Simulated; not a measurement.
Question: These are the eigenvalues of the occupied orbitals of an atom or ion with whole-number occupations (hartree). Method: Dirac Kohn-Sham, PBE, spin-unpolarised, spherical densities, finite nucleus; Fermi nuclear charge, rms radius of each element as measured or else 0.836 A^(1/3) + 0.57 fm; computed with a radial shooting solver on a logarithmic mesh with Libxc functionals.

orbital  eigenvalue
1s1/2     -4840.360
2s1/2     -923.0827
2p1/2     -892.9608
2p3/2     -709.3603
3s1/2     -237.3037
3p1/2     -223.2857
3p3/2     -180.3967
3d3/2     -158.1573
3d5/2     -149.7290
4s1/2     -62.65900
4p1/2     -56.18158
4p3/2     -44.70313
4d3/2     -34.40377
4d5/2     -32.33312
4f5/2     -18.76883
4f7/2     -18.20543
5s1/2     -14.59896
5p1/2     -11.97295
5p3/2      -9.08429
5d3/2      -5.22292
5d5/2      -4.79161
6s1/2      -2.46095
6p1/2      -1.67690
6p3/2      -1.20503
5f5/2      -0.64768
5f7/2      -0.59019
7s1/2      -0.42317
7p1/2      -0.28019
7p3/2      -0.23224

Which element is it, and in what charge state? The configuration may be excited. Open shells, if any, are shared by 2j + 1.

Answer: Z = 97, berkelium, charge +1: Bk+ in [Rn] 5f8 7s1 7p1. The list shows which subshells hold electrons but not how many an open one holds; the 1s level, -4840.4 hartree, gives Z - s = 98.4 by -(Z - s)^2/2, which with screening and relativity narrows Z to a few neighbours, and the depths of the outer levels then fix element, charge and occupations together.

Time and hardware: the run behind this needed 0.3 s (wall time) on one thread (processor not recorded).
